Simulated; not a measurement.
Single points on C3H9F3GaP (relaxed from a model of Ga(PF3)Me3, whose bonding it doesn't keep).

```yaml
crystal:
  periodic: [false, false, false]
  atoms:
    - {symbol: Ga, position_ang: [-0.202797, -0.079526, -0.730992]}
    - {symbol: P, position_ang: [1.039714, -0.151579, 2.672949]}
    - {symbol: F, position_ang: [-0.293501, -0.493525, 1.766164]}
    - {symbol: F, position_ang: [1.086564, 1.432116, 2.351036]}
    - {symbol: F, position_ang: [0.269262, -0.062237, 4.087560]}
    - {symbol: C, position_ang: [1.795142, -0.135478, -0.651845]}
    - {symbol: H, position_ang: [2.190351, -0.035535, -1.686494]}
    - {symbol: H, position_ang: [2.184770, -1.097430, -0.258652]}
    - {symbol: H, position_ang: [2.230462, 0.699009, -0.064783]}
    - {symbol: C, position_ang: [-1.103700, 1.685556, -0.592803]}
    - {symbol: H, position_ang: [-0.877693, 2.299020, -1.491139]}
    - {symbol: H, position_ang: [-0.721200, 2.243521, 0.286194]}
    - {symbol: H, position_ang: [-2.205049, 1.599267, -0.507838]}
    - {symbol: C, position_ang: [-1.195687, -1.731991, -1.209044]}
    - {symbol: H, position_ang: [-2.195935, -1.758604, -0.731236]}
    - {symbol: H, position_ang: [-0.641759, -2.650920, -0.931017]}
    - {symbol: H, position_ang: [-1.358955, -1.761663, -2.308072]}
basis:
  gaussian: {orbitals: def2-TZVP, initial_orbitals: start.molden}
hamiltonian: {xc: r2scan, dispersion: d4}
scf: {omitted_lower_state_checks: [starts]}
output: {orbitals: {seedname: orbitals}}
```

The file start.molden holds the orbitals of an earlier run on this structure, at another level or in another basis.

```sh
$ dft run in.yaml --threads 4 --pin off --events-out ev --progress --plain --max-ram 4787MiB
```

It prints (some lines left out):

```
Functional definition: r2SCAN
2042 factors; their error is unknown
mean field evaluation 1: about -73077.3806 eV, gradient 9.0e0 eV
mean field evaluation 2: about -73077.4504 eV, gradient 9.3e-2 eV
mean field evaluation 4: about -73077.4094 eV, gradient 3.1e-4 eV
mean field -73077.40940256 eV, -2685.5452618971 hartree, gradient 1.7e-5 eV, S^2 0.000000; 0 other end points of the search recorded, 0 dependent functions left out
reference -73077.40941683 eV, -2685.5452624215 hartree; 50, 50 occupied and 275, 275 virtual orbitals, 2042 factors
Total energy: -73077.52171015 eV, -2685.5493891248 hartree
Checks for a lower state left out: starts
```

Run time 17 s (4 threads of Intel Xeon on a shared host), peak host memory 0.65 GiB.

The first input with `hamiltonian: {xc: pbe0, dispersion: d4}` (abridged; 21 s):

```
Functional definition: PBE0
mean field -73061.36955265 eV, -2684.9558082850 hartree, gradient 1.2e-5 eV, S^2 0.000000
Total energy: -73061.72468395 eV, -2684.9688591197 hartree
Checks for a lower state left out: starts
```

Geometry: PBE-D4/def2-SVP.

In the singlet geometry the species has come apart into loosely held pieces.
